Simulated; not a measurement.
An input meant for C6H18LaN3⁻, that is La(NMe2)3 with one electron more (charge -1, doublet; atoms displaced at random, 0.08 Å in each coordinate).

```yaml
crystal:
  periodic: [false, false, false]
  atoms:
    - {symbol: La, position_ang: [0.114671, 0.075974, 0.888816]}
    - {symbol: N, position_ang: [2.161464, 0.081614, -0.254736]}
    - {symbol: C, position_ang: [3.027704, -1.143460, -0.148049]}
    - {symbol: C, position_ang: [2.918076, 1.276780, -0.399600]}
    - {symbol: H, position_ang: [3.301811, -1.285198, -1.206944]}
    - {symbol: H, position_ang: [2.416670, -1.962852, 0.269369]}
    - {symbol: H, position_ang: [4.035825, -0.967969, 0.527549]}
    - {symbol: H, position_ang: [2.351081, 2.159258, -0.513451]}
    - {symbol: H, position_ang: [3.950382, 1.419600, -0.012041]}
    - {symbol: H, position_ang: [3.319824, 1.138505, -1.490438]}
    - {symbol: N, position_ang: [-1.144111, 1.902132, 0.245685]}
    - {symbol: C, position_ang: [-0.514836, 3.164762, 0.249655]}
    - {symbol: C, position_ang: [-2.565504, 2.005318, 0.144373]}
    - {symbol: H, position_ang: [0.825609, 3.029113, 0.435132]}
    - {symbol: H, position_ang: [0.525609, 2.979113, 0.435132]}
    - {symbol: H, position_ang: [-0.934929, 3.784544, 1.066154]}
    - {symbol: H, position_ang: [-3.127079, 0.950872, 0.152402]}
    - {symbol: H, position_ang: [-3.071653, 2.648265, 0.850036]}
    - {symbol: H, position_ang: [-2.779613, 2.551577, -0.938203]}
    - {symbol: N, position_ang: [-1.109825, -2.066729, 0.159918]}
    - {symbol: C, position_ang: [-0.507026, -3.240139, -0.278624]}
    - {symbol: C, position_ang: [-2.507277, -2.097887, 0.418673]}
    - {symbol: H, position_ang: [-0.741332, -4.072963, 0.441674]}
    - {symbol: H, position_ang: [0.664637, -3.355996, -0.261822]}
    - {symbol: H, position_ang: [-0.967707, -3.589270, -1.178089]}
    - {symbol: H, position_ang: [-2.858998, -1.018264, 0.791890]}
    - {symbol: H, position_ang: [-3.019346, -2.214677, -0.591131]}
    - {symbol: H, position_ang: [-2.838949, -2.855001, 1.158110]}
basis:
  gaussian: {orbitals: def2-mTZVPP}
total_charge: -1
magnetization: {spin_polarized: true, initial_magnetization: 1}
hamiltonian: {xc: {name: B97}}
scf: {omitted_lower_state_checks: [starts]}
output: {forces: true}
```

```sh
$ dft run in.yaml --threads 2 --pin off --events-out ev --progress --plain --max-ram 22528MiB --backend cuda --devices 0, --max-vram 18GiB
```

Shortened log:

```
Functional definition: B97
2949 factors; integrals over basis functions are off by at most 1.4e-3 eV
mean field evaluation 1: about -11793.8070 eV, gradient 7.6e1 eV
mean field evaluation 2: about -11527.2734 eV, gradient 2.1e2 eV
mean field evaluation 4: about -11807.9344 eV, gradient 4.8e1 eV
mean field evaluation 8: about -11823.7247 eV, gradient 2.1e0 eV
mean field evaluation 16: about -11823.7870 eV, gradient 4.0e-2 eV
mean field evaluation 32: about -11823.7870 eV, gradient 5.6e-5 eV
mean field -11823.78703002 eV, -434.5161589025 hartree, gradient 5.6e-5 eV, S^2 0.751698; 0 other end points of the search recorded, 0 dependent functions left out
reference -11823.78716784 eV, -434.5161639674 hartree; 44, 43 occupied and 265, 266 virtual orbitals, 2949 factors
Total energy: -11823.78716784 eV, -434.5161639674 hartree
Atom 0 at     0.114671     0.075974     0.888816 Å, force    -0.881900    -2.157260    -0.113155 eV/Å
Atom 1 at     2.161464     0.081614    -0.254736 Å, force     0.331688    -0.820429     2.809241 eV/Å
Atom 2 at     3.027704    -1.143460    -0.148049 Å, force     0.739601     2.300582     0.444516 eV/Å
Atom 3 at     2.918076     1.276780    -0.399600 Å, force     2.529642    -1.844215    -4.322440 eV/Å
Atom 4 at     3.301811    -1.285198    -1.206944 Å, force     0.562292    -0.926057     0.268281 eV/Å
Atom 5 at     2.416670    -1.962852     0.269369 Å, force     0.480735    -0.016614    -0.266693 eV/Å
Atom 6 at     4.035825    -0.967969     0.527549 Å, force    -2.267576    -0.489701    -1.446753 eV/Å
Atom 7 at     2.351081     2.159258    -0.513451 Å, force    -0.700937     1.233194     0.415513 eV/Å
Atom 8 at     3.950382     1.419600    -0.012041 Å, force    -0.744232    -0.054436     1.435565 eV/Å
Atom 9 at     3.319824     1.138505    -1.490438 Å, force    -0.265431     0.845635     0.446254 eV/Å
Atom 10 at    -1.144111     1.902132     0.245685 Å, force     0.703901    -1.034272     0.804794 eV/Å
Atom 11 at    -0.514836     3.164762     0.249655 Å, force    -7.340529     2.711057    -3.158588 eV/Å
Atom 12 at    -2.565504     2.005318     0.144373 Å, force    -0.831750    -0.534281    -3.410652 eV/Å
Atom 13 at     0.825609     3.029113     0.435132 Å, force   111.700066    18.413342     0.966447 eV/Å
Atom 14 at     0.525609     2.979113     0.435132 Å, force  -106.899452   -19.710243     1.144058 eV/Å
Atom 15 at    -0.934929     3.784544     1.066154 Å, force     1.245373     0.010043     0.705806 eV/Å
Atom 16 at    -3.127079     0.950872     0.152402 Å, force     1.392842     2.111466    -0.065710 eV/Å
Atom 17 at    -3.071653     2.648265     0.850036 Å, force    -0.129838     0.409557     0.817257 eV/Å
Atom 18 at    -2.779613     2.551577    -0.938203 Å, force    -0.110014    -1.226008     2.047876 eV/Å
Atom 19 at    -1.109825    -2.066729     0.159918 Å, force     1.802616     3.308370     1.561755 eV/Å
Atom 20 at    -0.507026    -3.240139    -0.278624 Å, force     1.076555    -2.293447     1.798028 eV/Å
Atom 21 at    -2.507277    -2.097887     0.418673 Å, force    -0.538858     1.883542    -0.968334 eV/Å
Atom 22 at    -0.741332    -4.072963     0.441674 Å, force    -0.054405    -0.148909    -0.089811 eV/Å
Atom 23 at     0.664637    -3.355996    -0.261822 Å, force    -1.946675     1.012241    -0.560419 eV/Å
Atom 24 at    -0.967707    -3.589270    -1.178089 Å, force     0.141785    -0.532157    -1.589622 eV/Å
Atom 25 at    -2.858998    -1.018264     0.791890 Å, force     0.546554    -2.137939    -0.467321 eV/Å
Atom 26 at    -3.019346    -2.214677    -0.591131 Å, force    -0.391289    -0.311992     0.970159 eV/Å
Atom 27 at    -2.838949    -2.855001     1.158110 Å, force    -0.150764    -0.001068    -0.176053 eV/Å
Dipole moment:     0.113222    -0.231002    -0.397668 e Å
Checks for a lower state left out: starts
```

In this input one atom was put on top of another. Self-consistency was reached. The result belongs to that input, not to the species as meant.

In the def2 sets La takes a core potential; there is no spin–orbit coupling. The highest occupied level of an anion often lies above zero with these methods, and sets without diffuse functions describe the outer electron poorly.

Time and hardware: the run behind this (28 atoms in its input) took 12 s (wall time) on one NVIDIA H100 GPU, with 2 threads of AMD EPYC 7R13. The host and GPU were shared, so the time is rough. The program was a development build.
